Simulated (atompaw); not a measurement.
**Pseudopotential generation for Np (Z = 93): PAW (atompaw), PBEsol, scalar-relativistic.**

```
Element                 : Np
Generator               : atompaw 4.2.0.5
Type                    : PAW
Functional              : PBEsol
Relativity              : scalar-relativistic
Frozen core             : [Rn]
Valence charge          : 7
Reference configuration : 5f4 6d1.5 7s1.5 7p0
Partial waves           : 7s (bound): rc 3.00 bohr; 7s channel at 3.5 Ry: rc 3.00 bohr; 7p (bound, empty): rc 3.00 bohr; 7p channel at 1.45 Ry: rc 3.00 bohr; 6d (bound): rc 3.00 bohr; 6d channel at 3.75 Ry: rc 3.00 bohr; 5f (bound): rc 3.00 bohr; 5f channel at 0.05 Ry: rc 3.00 bohr
Local potential         : troulliermartins scheme with l = 4 at -0.5 Ry, radius 2.30 bohr
Core correction         : smooth core density matched at 2.05 bohr
Augmentation charge     : gaussian compensation charge, radius 2.90 bohr; PAW radius 3.00 bohr; waves and projectors: custom polynom2 7 10 vanderbiltortho
```

All-electron outer shells of the reference configuration (PBEsol, scalar-relativistic, ld1.x):

```json
{"shell": "6s", "level (eV)": "-49.56", "outermost node (bohr)": "0.76", "outermost maximum (bohr)": "1.32"}
{"shell": "6p", "level (eV)": "-23.60", "outermost node (bohr)": "0.87", "outermost maximum (bohr)": "1.58"}
{"shell": "7s", "level (eV)": "-4.17", "outermost node (bohr)": "1.71", "outermost maximum (bohr)": "3.42"}
{"shell": "5f", "level (eV)": "-3.86", "outermost node (bohr)": "0.43", "outermost maximum (bohr)": "1.02"}
{"shell": "6d", "level (eV)": "-2.05", "outermost node (bohr)": "1.05", "outermost maximum (bohr)": "2.38"}
{"shell": "7p", "level (eV)": "-1.05", "outermost node (bohr)": "2.18", "outermost maximum (bohr)": "4.98"}
```

**Question.** Does the generator finish with these settings?

**Answer.** Yes, a potential is produced.

**Question.** Estimate the cutoffs (Ry, on a coarse ladder) from which the occupation-weighted sum of valence levels, in a spherical-Bessel basis at the reference potential, stays within 10 and 1 mRy of its value at 400 Ry.

**Answer.** 18 Ry and 40 Ry.

**Question.** What does a ghost test show?

**Answer.** Ghost states, extra bound levels that the all-electron valence spectrum of the same l lacks: s at -92.0 eV, p at -26.7 eV. A true bound ghost makes a file unfit for plane-wave use.

**Question.** Is the overlap operator S = 1 + Σ q|β⟩⟨β| positive definite (Bessel basis up to 400 Ry)?

**Answer.** Yes: its lowest eigenvalue is 0.34 (s channel).

**Question.** Which valence shell sets the plane-wave cutoff?

**Answer.** 5f: its level needs 25 Ry to come within 1 mRy, against 18 Ry for 6d.

Cost: the atompaw run behind this needed 10 s of wall time on one thread (processor not recorded).
